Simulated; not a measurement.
Reactions of `C=CBC[SiH3]`.

Isolated molecules relaxed with PBE0-D4/def2-TZVP; ΔE leaves out vibrations. CBS: MP2 limit from def2 TZ/QZ plus the TZ coupled-cluster correction, frozen cores. This one scheme is used for every species. One conformer a species, not always the lowest.

(1) Order these by ΔE at CCSD(T)/CBS, lowest first. (Best estimate.)
A. `C=CBC[SiH3]` + `CBF` → `C=CBB(C)F` + `C[SiH3]`
B. `C=CBC[SiH3]` + `CB(O)S` → `C=COB(C)S` + `BC[SiH3]`
C. `C=CBC[SiH3]` + `C=C` → `C=CBC=C` + `C[SiH3]`
D. `C=CBC[SiH3]` + `CCCO` → `C=COCCC` + `BC[SiH3]`

Largest T1 diagnostic: 0.013, for `C=COB(C)S`.

Answers

(1) C (-0.11 eV), A (+0.45 eV), D (+0.66 eV), B (+0.92 eV).

Wall-clock times of runs on species here: PBE0-D4/def2-TZVP vibrational analysis (6 runs), 12 s to 2.4 min each. They ran on 2 to 4 threads of various AMD EPYC and Arm Neoverse processors (where recorded). Some shared hosts; development build.
